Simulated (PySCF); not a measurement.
Do core-level shifts follow atomic charges?

Compound: C7H10B (charge -1).
Z-matrix (Å and degrees, PBE0-D3(BJ)/def2-SVP geometry), rows numbered from 1:
```
C 
B   1  1.6129
C   2  1.5135  1  123.37
C   3  1.3976  2  120.35  1   180.00
C   4  1.4003  3  121.96  2     0.01
C   5  1.4045  4  120.34  3     0.06
C   6  1.3955  5  123.32  4    -0.08
C   7  1.5077  2  122.54  1    -0.15
H   1  1.1079  2  111.97  3  -122.64
H   1  1.1051  2  113.05  3    -1.58
H   1  1.1082  2  111.88  3   119.31
H   3  1.1024  2  123.04  1     0.02
H   4  1.1019  3  120.34  2   179.97
H   5  1.0963  4  120.04  3   179.90
H   6  1.1040  5  117.62  4   179.84
H   8  1.1083  7  112.27  2   -62.72
H   8  1.1067  7  112.56  2   176.48
H   8  1.1074  7  112.19  2    55.49
```

Binding energies: delta-SCF UKS SCAN, pcX-2 on the ionised atom, pcseg-1 elsewhere, spin-free X2C (PySCF 2.14.0). Charges: PBE0/pcSseg-1 ground-state density, for the ionised atom.

```tsv
atom	environment	C 1s (eV)	Mulliken (e)	IAO (e)	Hirshfeld (e)	ESP (e)
C3	aromatic CH carbon	283.49	-0.368	-0.331	-0.203	-0.666
C7	substituted aromatic carbon	283.72	-0.454	-0.158	-0.120	-0.061
C5	aromatic CH carbon	284.32	-0.196	-0.252	-0.140	-0.425
C6	aromatic CH carbon	284.64	-0.095	-0.167	-0.103	-0.181
C4	aromatic CH carbon	284.65	-0.129	-0.161	-0.105	-0.027
C1	sp3 carbon bound to boron	285.11	-0.526	-0.535	-0.216	-0.624
C8	benzylic-type carbon	286.03	-0.205	-0.389	-0.136	-0.442
```

Problem. Give the correlation coefficient and slope of binding energy on charge for each scheme.

Solution. Mulliken: r = 0.26, slope 1.3 eV per e; Hirshfeld: r = 0.09, slope 1.8 eV per e; ESP: r = -0.10, slope -0.3 eV per e; IAO: r = -0.46, slope -2.7 eV per e. On 7 points no scheme stands out.

Problem. The point-charge model writes a binding energy as kq + V + constant, with V the potential of the other atoms' charges at the site. What does it give with the ESP charges?

Solution. V = Σ 14.40 eV Å × q/r over all other atoms: +0.60 eV at C3, -6.71 eV at C7, -2.77 eV at C5, -5.67 eV at C6, -8.93 eV at C4, +2.12 eV at C1, -0.06 eV at C8. Fitting binding energy − V to q gives k = 15.1 eV per e and leaves an rms residual of 0.77 eV, against 0.79 eV for the fit on q alone. The model has no term for differences in relaxation between sites.

The species carries charge -1, so core ionisation leaves a neutral species. The basis sets have no added diffuse functions. Geometry: PBE0-D3(BJ)/def2-SVP; no solvent, vibrations or thermal averaging.

Run times: of two timed runs behind this (inputs of 18 atoms), the shorter needed 27 s of wall time and the longer 2 min, on one thread (processor not recorded). Among them: PBE0/pcSseg-1 NMR shielding, 27 s.
